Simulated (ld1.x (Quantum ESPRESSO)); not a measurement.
# Pseudopotential generation for calcium (Ca): TM, PW91, fully relativistic.

| Property | Result |
| --- | --- |
| Element | calcium |
| Generator | ld1.x (Quantum ESPRESSO) 7.5 |
| Type | norm-conserving Troullier–Martins (Kleinman–Bylander form) |
| Functional | PW91 |
| Relativity | fully relativistic |
| Frozen core | [Ar] |
| Valence charge | 2 |
| Reference configuration | 3d0 4s1.75 4p0.25 |
| Partial waves | 4p (bound): rc 3.65 bohr; 3d (bound, empty): rc 2.10 bohr; 4s (bound): rc 3.40 bohr |
| Local potential | the s channel |
| Core correction | a·sin(br)/r model core inside 1.10 bohr |

Open shells are filled in proportion to 2j + 1 (rel_dist='average').

What the tests gave:

```
Cutoffs needed           : 6 Ry and 8 Ry (the cutoffs (Ry, on a coarse ladder) from which the occupation-weighted sum of valence levels, in a spherical-Bessel basis at the reference potential, stays within 10 and 1 mRy of its value at 400 Ry) The cutoffs count occupied waves only; the empty 3d level needs 40 Ry at the loose tolerance.
Ghost test               : no extra level below or beside the all-electron valence levels (p1/2, p3/2, d3/2, d5/2, s, f tested) (spherical-Bessel basis up to 400 Ry, 20 bohr box)
Largest excitation error : -235 meV (all-electron minus pseudo) for 3d1 4s0 4p0, out of 7 test configurations
```

Generation and tests took about 1.2 s on one core of a shared server CPU.
